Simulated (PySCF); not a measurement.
C₂H₅O (SMILES [CH2]CO), doublet, at a GFN2-xTB geometry; CCSD/3-21G in PySCF.

Starting point, a job that works:

Input for PySCF:
```python
from pyscf import gto, scf, cc

mol = gto.Mole()
mol.atom = '''
    C     1.23502532    0.24455616    0.01838295
    C    -0.02845231   -0.48036327    0.20825019
    O    -1.17010918    0.18511102   -0.27092783
    H     1.25698436    1.18291950   -0.49910586
    H     2.15143949   -0.18706696    0.36554836
    H    -0.01490920   -1.44991849   -0.31657984
    H    -0.16026187   -0.72702926    1.28348887
    H    -1.11181731    1.11504965   -0.02572778
'''
mol.basis = '3-21g'
mol.spin = 1
mol.verbose = 4
mol.build()

mf = scf.UHF(mol)
mf.kernel()

mycc = cc.CCSD(mf)
mycc.kernel()
print('E(CCSD) = %.10f' % mycc.e_tot)
```

It converges to -152.89861 Eh.

Edit:
```diff
 mol.spin = 1
+mol.unit = 'Bohr'
 mol.build()
```

### Question
What does the program do after this edit?

### Answer
unit='Bohr' was typed over coordinates in ångström. The run ends without an error, but with the wrong result: -146.40142 Eh against -152.89861 Eh for the correct input (6.50 Eh). Signs: nuclear repulsion 142.65 Eh in place of 75.49 Eh; <S^2> 0.75 in place of 0.76.

Edit:
```diff
-    H    -0.16026187   -0.72702926    1.28348887
```

### Question
What does the program do after this edit?

### Answer
The line of atom 7 (H) was lost. The program stops before any SCF cycle: `RuntimeError: Electron number 24 and spin 1 are not consistent`.

Edit:
```diff
 mf = scf.UHF(mol)
-mf.kernel()
+mf.kernel
+print('E =', mf.e_tot)
```

### Question
Predict the outcome of the edited job.

### Answer
mf.kernel was named but not called. The script prints E = 0, as no SCF has run by then; the correlated step runs the SCF itself and ends at -152.89861 Eh, so the printed SCF energy alone is wrong.

Edit:
```diff
 mf = scf.UHF(mol)
+mf.max_cycle = 3
 mf.kernel()
```

### Question
Predict the outcome of the edited job.

### Answer
max_cycle is too small for the SCF. The SCF ends after 3 cycles with `SCF not converged.`, but the script doesn't stop: CCSD runs on the unconverged orbitals and converges to -152.89851 Eh, against -152.89861 Eh for the correct input.
